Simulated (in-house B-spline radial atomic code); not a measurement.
Ionisation energies along the 57-electron series, configuration 1s2 2s2 2p6 3s2 3p6 3d10 4s2 4p6 4d10 4f5/2(6) 4f7/2(5), as differences of self-consistent energies. Dirac energy differences include first-order Breit, QED and recoil terms. NIST's values go from ground level to ground level; the uncertainty of those that are theory runs from under 0.1 % in few-electron ions to several per cent in heavy many-electron ones. Computed with an all-electron radial atomic-structure program (B-spline basis): Dirac-Hartree-Fock, jj configuration that fills j = l - 1/2 first, finite nuclei.

For ions that NIST doesn't list, the configuration is carried over from the isoelectronic series.

A number in brackets counts the electrons of a j subshell.

| ion | configuration after | ionisation energy (eV) | IE/(q+1)² (eV) | -ε less Coulomb ΔSCF (eV) | Breit and QED recoil part (eV) | tabulated value (eV) | tabulated kind | computed minus tabulated (eV) |
| --- | --- | --- | --- | --- | --- | --- | --- | --- |
| Es42+ | [Kr] 4d10 4f5/2(6) 4f7/2(4) | 2047.2 | 1.1072 | 3.6786 | -0.24924 | 1950 | tabulated theory | 97 |
| Fm43+ | [Kr] 4d10 4f5/2(6) 4f7/2(4) | 2134.6 | 1.1026 | 3.6809 | -0.28726 | 2030 | tabulated theory | 105 |
| Md44+ | [Kr] 4d10 4f5/2(6) 4f7/2(4) | 2223.7 | 1.0981 | 3.683 | -0.32738 | 2110 | tabulated theory | 114 |
| No45+ | [Kr] 4d10 4f5/2(6) 4f7/2(4) | 2314.5 | 1.0938 | 3.6848 | -0.36965 | 2200 | tabulated theory | 115 |
| Lr46+ | [Kr] 4d10 4f5/2(6) 4f7/2(4) | 2407.0 | 1.0896 | 3.6864 | -0.41412 | 2290 | tabulated theory | 117 |
| Rf47+ | [Kr] 4d10 4f5/2(6) 4f7/2(4) | 2501.2 | 1.0856 | 3.6878 | -0.46082 | - | - | - |
| Db48+ | [Kr] 4d10 4f5/2(6) 4f7/2(4) | ? | ? | ? | ? | - | - | - |
| Sg49+ | [Kr] 4d10 4f5/2(6) 4f7/2(4) | 2694.6 | 1.0778 | 3.6899 | -0.56112 | - | - | - |
| Bh50+ | [Kr] 4d10 4f5/2(6) 4f7/2(4) | 2793.8 | 1.0741 | 3.6907 | -0.61481 | - | - | - |
| Hs51+ | [Kr] 4d10 4f5/2(6) 4f7/2(4) | 2894.7 | 1.0705 | 3.6912 | -0.67091 | - | - | - |
| Mt52+ | [Kr] 4d10 4f5/2(6) 4f7/2(4) | 2997.3 | 1.067 | 3.6916 | -0.72953 | - | - | - |
| Ds53+ | [Kr] 4d10 4f5/2(6) 4f7/2(4) | 3101.6 | 1.0636 | 3.6917 | -0.79069 | - | - | - |
| Rg54+ | [Kr] 4d10 4f5/2(6) 4f7/2(4) | 3207.5 | 1.0603 | 3.6916 | -0.85445 | - | - | - |
| Cn55+ | [Kr] 4d10 4f5/2(6) 4f7/2(4) | 3315.1 | 1.0571 | 3.6914 | -0.92096 | - | - | - |
| Fl57+ | [Kr] 4d10 4f5/2(6) 4f7/2(4) | ? | ? | ? | ? | - | - | - |
| Mc58+ | [Kr] 4d10 4f5/2(6) 4f7/2(4) | 3647.9 | 1.0479 | 3.6894 | -1.1377 | - | - | - |
| Lv59+ | [Kr] 4d10 4f5/2(6) 4f7/2(4) | ? | ? | ? | ? | - | - | - |
| Ts60+ | [Kr] 4d10 4f5/2(6) 4f7/2(4) | 3878.1 | 1.0422 | 3.6871 | -1.2975 | - | - | - |
| Og61+ | [Kr] 4d10 4f5/2(6) 4f7/2(4) | 3995.7 | 1.0395 | 3.6857 | -1.3823 | - | - | - |

Fill in the row of Db48+.

ionisation energy (eV): 2597.1; IE/(q+1)² (eV): 1.0817; -ε less Coulomb ΔSCF (eV): 3.689; Breit and QED recoil part (eV): -0.5098.

Fill in the row of Fl57+.

ionisation energy (eV): 3535.3; IE/(q+1)² (eV): 1.0509; -ε less Coulomb ΔSCF (eV): 3.6903; Breit and QED recoil part (eV): -1.0625.

Fill in the row of Lv59+.

ionisation energy (eV): 3762.2; IE/(q+1)² (eV): 1.045; -ε less Coulomb ΔSCF (eV): 3.6884; Breit and QED recoil part (eV): -1.216.

Time and hardware: 38 timed runs behind this needed 0.49 to 1.9 s of wall time each (median 0.8 s), on one thread (processor not recorded).
